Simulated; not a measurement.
Values are calculated unless marked as measured or tabulated.
All-electron atom: the calcium ion Ca+ in [Ar] 4s0.5 4p0.5 (fractional occupations, a model configuration). Code: a radial shooting solver on a logarithmic mesh with Libxc functionals. Model: scalar-relativistic Kohn-Sham, SCAN, spin-polarised, spherical densities, finite nucleus; open shells are filled with parallel spins first; meta-GGA in the generalised Kohn-Sham scheme; Fermi nuclear charge, rms radius 3.4776 fm.

Unscreened Slater integrals over Kohn-Sham orbitals (cm^-1). They are taken over the spin-up orbitals.

| integral | value |
|---|---|
| F0(4p,4p) | 45508 |
| F2(4p,4p) | 24673 |
| F0(4p,4s) | 48994 |
| G1(4p,4s) | 32517 |
| F0(4p,3p) | 58573 |
| F2(4p,3p) | 10761 |
| G0(4p,3p) | 2712.1 |
| G2(4p,3p) | 3116.2 |
| F0(4p,3s) | 58962 |
| G1(4p,3s) | 3386.7 |
| F0(4s,4s) | 53789 |
| F0(4s,3p) | 68278 |
| G1(4s,3p) | 4356.4 |
| F0(4s,3s) | 68796 |
| G0(4s,3s) | 2923.8 |
| F0(3p,3p) | 156920 |
| F2(3p,3p) | 78980 |
| F0(3p,3s) | 163660 |
| G1(3p,3s) | 108920 |
| F0(3s,3s) | 171330 |

Derived for the open shells (J is the average intra-shell exchange parameter used in DFT+U). 4p: J = F2/5 = 4935 cm^-1.

Time and hardware: the calculation behind this took 0.49 s on one thread (processor not recorded).
